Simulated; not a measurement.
Polarisability of neutral bohrium, [Rn] 5f14 6d5 7s2, at imaginary frequency. All-electron calculation, scalar-relativistic Kohn-Sham, LDA (Slater exchange, Perdew-Wang correlation), spin-polarised, spherical densities, finite nucleus; open shells are filled with parallel spins first (spin-orbit coupling, left out, can overturn this in heavy ions); Fermi nuclear charge, rms radius 5.97 fm (estimated from 0.836 A^(1/3) + 0.57 fm). Program: a radial shooting solver on a logarithmic mesh with Libxc functionals. Response by self-consistent Sternheimer equations with the Hartree and adiabatic LDA kernel, the relativistic mass of each level held fixed and spin-orbit coupling left out.

w (hartree)  alpha1(iw) (bohr^3)
0.00266                    51.92
0.0143                     51.77
0.0360                     50.92
0.0697                     48.44
0.118                      43.49
0.186                      36.22
0.280                      27.93
0.413                      20.13
0.605                      13.70
0.892                      8.827
1.35                       5.361
2.12                       3.010
3.59                       1.493
6.94                      0.5827
17.5                      0.1319

Static values: alpha1 = 51.93 bohr^3 (7.695 angstrom^3; uncoupled 108.3). C6 = 663.9, triple-dipole C9 = 23500 atomic units. One-pole (London) frequency 4 C6 / (3 alpha1^2) = 0.328 hartree, against 0.199 for minus the highest occupied eigenvalue. Recommended static value: 38 bohr^3 (Schwerdtfeger and Nagle, 2023 table).

Timing: the run behind this needed 3.9 s on one thread (processor not recorded).
